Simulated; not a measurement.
Reactions of C$_{2}$H$_{8}$SiTe, SMILES `CC([SiH3])[TeH]`.

Computed with an electronic-structure code on PBE0-D4/def2-TZVP structures; ΔE is electronic, products minus reactants. CCSD(T)/CBS adds triple-zeta CCSD(T) − MP2 to the extrapolated MP2 energy (def2 sets, frozen cores). This one scheme is used for every species. def2 core potentials past Kr. For Te outer-core shells are correlated without core-valence functions, which leaves a few kJ/mol of doubt a bond. One conformer a species, not always the lowest.

(1) Order these by ΔE at CCSD(T)/CBS, lowest first. (An estimate is asked.)
A. `CC([SiH3])[TeH]` + `CB1CS1` → `[TeH]B1CS1` + `CC(C)[SiH3]`
B. `CC([SiH3])[TeH]` + H–F → `CC(F)[TeH]` + SiH₄
C. `CC([SiH3])[TeH]` + `B1CS1` → `[TeH]B1CS1` + `CC[SiH3]`
D. `CC([SiH3])[TeH]` + `N[SiH2]F` → `N[SiH2][TeH]` + `CC(F)[SiH3]`
E. `CC([SiH3])[TeH]` + CH₃NH₂ → `NC[TeH]` + `CC[SiH3]`
F. `CC([SiH3])[TeH]` + `NB(F)F` → `FB(F)N[SiH3]` + `CC[TeH]`
G. `CC([SiH3])[TeH]` + HCl → `[SiH3]C(Cl)[TeH]` + CH₄

Largest T1 diagnostic: 0.016, for `B1CS1`.

Answers

(1) C (-87.3 kJ/mol), F (-43.7 kJ/mol), A (-32.6 kJ/mol), E (+10.2 kJ/mol), G (+22.8 kJ/mol), B (+89.5 kJ/mol), D (+160.5 kJ/mol).

Wall-clock times of runs on species here (2 to 14 atoms): PBE0-D4/def2-TZVP relaxation (20 runs), 0.65 to 77 s each; PBE0-D4/def2-TZVP vibrational analysis (18 runs), 1.2 s to 3.2 min each. They ran on 2 to 4 threads of various AMD EPYC and Arm Neoverse processors (where recorded). Some hosts were shared, so the times are rough. The program was a development build.
